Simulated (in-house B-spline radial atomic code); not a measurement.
Md2+: [Ar] 3d10 4s2 (4p1/2)2 (4p3/2)3 4d10 4f14 5s2 5p6 5d10 5f13 6s2 6p6 7s1 (with a hole in an inner shell)

Level of theory: Dirac-Hartree-Fock, average of the jj configuration, Fermi nucleus of rms radius 5.89206 fm; calculated with a radial B-spline atomic code at the basis-set limit.

Effective charges: Z_r = [3n² - l(l+1)]/(2<r>) from the radius, Z_e = n√(-2ε) from the energy, and Slater's rules. Values are occupation-weighted means over j. An effective charge above Z reflects the relativistic contraction of the inner shells.

| shell | electrons | ε (eV) | <r> (bohr) | Z_r | Z_e | Slater |
| --- | --- | --- | --- | --- | --- | --- |
| 1s | 2 | -146740 | 0.01181 | 127.00 | 103.85 | 100.70 |
| 2s | 2 | -28684 | 0.04863 | 123.37 | 91.83 | 96.85 |
| 2p | 6 | -23625 | 0.04649 | 107.54 | 83.34 | 96.85 |
| 3s | 2 | -7579 | 0.1272 | 106.11 | 70.81 | 89.75 |
| 3p | 6 | -6164.5 | 0.1326 | 94.27 | 63.86 | 89.75 |
| 3d | 10 | -4838.9 | 0.1232 | 85.25 | 56.58 | 79.85 |
| 4s | 2 | -2104.7 | 0.2738 | 87.65 | 49.75 | 73.60 |
| 4p | 5 | -1662.3 | 0.294 | 78.23 | 44.21 | 73.60 |
| 4d | 10 | -1135.1 | 0.3082 | 68.14 | 36.54 | 62.85 |
| 4f | 14 | -676.79 | 0.2974 | 60.53 | 28.21 | 51.45 |
| 5s | 2 | -523.59 | 0.5571 | 67.31 | 31.02 | 44.20 |
| 5p | 6 | -365.34 | 0.6243 | 58.47 | 25.91 | 44.20 |
| 5d | 10 | -190.7 | 0.7254 | 47.56 | 18.72 | 30.85 |
| 6s | 2 | -95.399 | 1.228 | 43.97 | 15.89 | 13.20 |
| 6p | 6 | -53.918 | 1.518 | 34.92 | 11.94 | 13.20 |
| 5f | 13 | -36.948 | 0.9968 | 31.60 | 8.24 | 19.80 |
| 7s | 1 | -20.21 | 3.186 | 23.07 | 8.53 | 4.20 |

The least bound orbital is 7s1/2 at -20.21 eV, and it is also the most diffuse (<r> = 3.186 bohr). The part-filled 4p shell lies below the filled 6p shell in orbital energy.

For the 1s electron the small component carries 15.9 % of the norm, the zero-frequency Breit interaction raises the level by 712.3 eV, self-energy by 518.4 eV, and vacuum polarisation lowers it by 149.9 eV.

The calculation behind this took 1.3 s of wall time on one thread (processor not recorded).
